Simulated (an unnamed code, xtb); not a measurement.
One start relaxed at several levels (xtb for GFN2-xTB, else the unnamed code in def2-TZVP; the unnamed code runs restricted): S4Si, start arrangement: planar ring, atoms in the order S-S-Si-S-S.

```xyz
5

S     -0.0960     1.3386    -1.2287
S     -1.6728     0.7117     0.0736
Si    -0.9378    -0.8987     1.2741
S      1.0932    -1.2672     0.7139
S      1.6135     0.1155    -0.8329
```
Charge 0, spin multiplicity 1.

The start has about C2v symmetry, which a relaxation tends to keep; saddle points are then followed down their imaginary modes, and whether a run stops on one can hang on numerical noise. Bonds are judged by distance (1.2 times the sum of covalent radii, 1.32 for bridging hydrogen, 1.5 where pieces are held stiffly; atoms across a flat four-ring of two O, N, S or halogen bridges, and doubly bridged s-block atoms, are not joined).

| level | first stationary point | lowering from it (kcal/mol) | final structure | point group | S–S bonds (Å) | S–Si bonds (Å) | lowest mode (cm⁻¹) | rough cost (core-s, shared machine) |
|---|---|---|---|---|---|---|---|---|
| GFN2-xTB | first-order saddle, 149i cm⁻¹ | 8.1 | network as at the start; three-dimensional, 5 bonds (4 S with 2 neighbours, 1 Si with 2 neighbours) | C2 | 2.025 to 2.099 | 2.201 to 2.205 | 76 | - |
| PBE0-D3(BJ) | ? | ? | network as at the start; three-dimensional, 5 bonds (4 S with 2 neighbours, 1 Si with 2 neighbours) | C2 | ? | ? | ? | 200 |

Problem. Estimate the withheld PBE0-D3(BJ) entries.

Solution. 
- PBE0-D3(BJ), first stationary point: first-order saddle, 182i cm⁻¹
- PBE0-D3(BJ), lowering from it (kcal/mol): 11.6
- PBE0-D3(BJ), S–S bonds (Å): 1.997 to 2.099
- PBE0-D3(BJ), S–Si bonds (Å): 2.136
- PBE0-D3(BJ), lowest mode (cm⁻¹): 122

The multiplicity was held at 1; other spin states were not compared, and one may lie lower.
GFN2-xTB: Another start of this set ends 11.6 kcal/mol lower at this level (planar, 5 bonds (1 S with 1 neighbour, 3 S with 2 neighbours, 1 Si with 3 neighbours); C2v).
PBE0-D3(BJ): Another start of this set ends 20.3 kcal/mol lower at this level (planar, 5 bonds (1 S with 1 neighbour, 3 S with 2 neighbours, 1 Si with 3 neighbours); C2v).
